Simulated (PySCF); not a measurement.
Si(Cl)2(Me)(SiH3) (CH₆Cl₂Si₂), SMILES Cl[Si](C)([SiH3])Cl.

The structure is a stationary point at TPSSh-D3(BJ)/def2-SVP.

Two levels are set side by side: TDDFT-PBE/def2-SVPD (PySCF) and TDDFT-M06-2X/def2-SVPD (PySCF). Vertical, same geometry. The lowest singlet is HOMO→LUMO 96 % with PBE and HOMO→LUMO 92 % with the other functional; states are paired by order. Differences are taken from unrounded values.

```json
[
 {"quantity": "lowest singlet excitation (eV)", "TDDFT-M06-2X": "6.63"},
 {"quantity": "lowest triplet excitation (TDA) (eV)", "TDDFT-M06-2X": "6.06"},
 {"quantity": "first bright state (f over 0.05) (eV)", "TDDFT-M06-2X": "7.50"},
 {"quantity": "its oscillator strength", "TDDFT-M06-2X": "0.15"}
]
```

**Question.** What does TDDFT-PBE give, and how far is it from TDDFT-M06-2X? (The exact figures need the calculation; the answer reports its results.)

**Answer.** 
| quantity | TDDFT-PBE | TDDFT-PBE minus TDDFT-M06-2X |
|---|---|---|
| lowest singlet excitation (eV) | 5.97 | -0.66 |
| lowest triplet excitation (TDA) (eV) | 5.43 | -0.63 |
| first bright state (f over 0.05) (eV) | 6.57 | -0.92 |
| its oscillator strength | 0.09 | -0.07 |

A lower first singlet is the usual sign of a functional without exact exchange. Differences between two approximate levels are no errors against the true value.

Rough cost on one machine, each run with all the roots and properties that it gave: TDDFT-M06-2X against TDDFT-PBE about 30 times.
